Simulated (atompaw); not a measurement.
# nitrogen PAW (atompaw): all-electron and pseudo phase curves

N, PAW, made with atompaw 4.2.0.5 (LDA (PW92), non-relativistic). Core [He], reference 2s2 2p2.5 (charge +0.5). Waves: 2s (bound): rc 2.25 bohr; 2s channel at 0.15 Ry: rc 2.25 bohr; 2p (bound): rc 2.25 bohr; 2p channel at 0.2 Ry: rc 2.25 bohr; 3d channel at 0.45 Ry: rc 1.80 bohr; 3d channel at 1.35 Ry: rc 2.25 bohr. Local part: troulliermartins scheme with l = 3 at 0 Ry, radius 2.10 bohr. Core correction: smooth core density matched at 2.05 bohr. Augmentation charge: sinc compensation charge, radius 1.65 bohr; PAW radius 2.25 bohr; waves and projectors: custom rrkj gramschmidtortho.

The phase is arctan(r·u′/u) with u = r·R(r), unwrapped; energies in Ry, scanned from -4 to 5 Ry. A pole is an energy at which the radial function vanishes at the test radius. The pseudo phase is shifted by a multiple of π to meet the all-electron one at the reference energy, and phase errors are pseudo minus all-electron; the curves can meet again beyond the range given. Levels narrower than the energy grid can be missing from the lists of poles.

| channel | radius (bohr) | reference energy (Ry) | poles, all-electron | poles, pseudo | unbroken range about the reference energy with phases within 0.05 rad | phase error 1 Ry above the reference energy (rad) |
| --- | --- | --- | --- | --- | --- | --- |
| s | 2.27 | -1.83 | -1.46 | -1.46 | the whole range | +0.000 |
| p | 2.27 | -1.00 | -0.59 | -0.59 | below 1.9 | -0.000 |
| d | 2.27 | 0.45 | 3.69 | 3.69 | the whole range | -0.000 |

Phases in the p channel:

```json
{"E (Ry)": "-4.00", "all-electron": "1.327", "pseudo": "1.326"}
{"E (Ry)": "-3.76", "all-electron": "1.317", "pseudo": "1.315"}
{"E (Ry)": "-3.52", "all-electron": "1.305", "pseudo": "1.304"}
{"E (Ry)": "-3.28", "all-electron": "1.291", "pseudo": "1.290"}
{"E (Ry)": "-3.04", "all-electron": "1.275", "pseudo": "1.274"}
{"E (Ry)": "-2.80", "all-electron": "1.256", "pseudo": "1.254"}
{"E (Ry)": "-2.56", "all-electron": "1.230", "pseudo": "1.229"}
{"E (Ry)": "-2.32", "all-electron": "1.197", "pseudo": "1.196"}
{"E (Ry)": "-2.08", "all-electron": "1.150", "pseudo": "1.149"}
{"E (Ry)": "-1.84", "all-electron": "1.075", "pseudo": "1.074"}
{"E (Ry)": "-1.60", "all-electron": "0.933", "pseudo": "0.932"}
{"E (Ry)": "-1.36", "all-electron": "0.569", "pseudo": "0.568"}
{"E (Ry)": "-1.12", "all-electron": "-0.515", "pseudo": "-0.516"}
{"E (Ry)": "-0.88", "all-electron": "-1.292", "pseudo": "-1.292"}
{"E (Ry)": "-0.64", "all-electron": "-1.541", "pseudo": "-1.541"}
{"E (Ry)": "-0.40", "all-electron": "-1.659", "pseudo": "-1.659"}
{"E (Ry)": "-0.16", "all-electron": "-1.736", "pseudo": "-1.737"}
{"E (Ry)": "0.08", "all-electron": "-1.799", "pseudo": "-1.799"}
{"E (Ry)": "0.32", "all-electron": "-1.858", "pseudo": "-1.858"}
{"E (Ry)": "0.56", "all-electron": "-1.921", "pseudo": "-1.921"}
{"E (Ry)": "0.80", "all-electron": "-1.995", "pseudo": "-1.996"}
{"E (Ry)": "1.04", "all-electron": "-2.091", "pseudo": "-2.093"}
{"E (Ry)": "1.28", "all-electron": "-2.225", "pseudo": "-2.231"}
{"E (Ry)": "1.52", "all-electron": "-2.427", "pseudo": "-2.441"}
{"E (Ry)": "1.76", "all-electron": "-2.741", "pseudo": "-2.774"}
{"E (Ry)": "2.00", "all-electron": "-3.183", "pseudo": "-3.240"}
{"E (Ry)": "2.24", "all-electron": "-3.635", "pseudo": "-3.698"}
{"E (Ry)": "2.48", "all-electron": "-3.965", "pseudo": "-4.018"}
{"E (Ry)": "2.72", "all-electron": "-4.176", "pseudo": "-4.218"}
{"E (Ry)": "2.96", "all-electron": "-4.312", "pseudo": "-4.346"}
{"E (Ry)": "3.20", "all-electron": "-4.406", "pseudo": "-4.435"}
{"E (Ry)": "3.44", "all-electron": "-4.473", "pseudo": "-4.499"}
{"E (Ry)": "3.68", "all-electron": "-4.524", "pseudo": "-4.548"}
{"E (Ry)": "3.92", "all-electron": "-4.565", "pseudo": "-4.587"}
{"E (Ry)": "4.16", "all-electron": "-4.598", "pseudo": "-4.619"}
{"E (Ry)": "4.40", "all-electron": "-4.626", "pseudo": "-4.646"}
{"E (Ry)": "4.64", "all-electron": "-4.650", "pseudo": "-4.669"}
{"E (Ry)": "4.88", "all-electron": "-4.671", "pseudo": "-4.690"}
```

Cost: the atompaw run behind this took 0.63 s on one thread (processor not recorded).
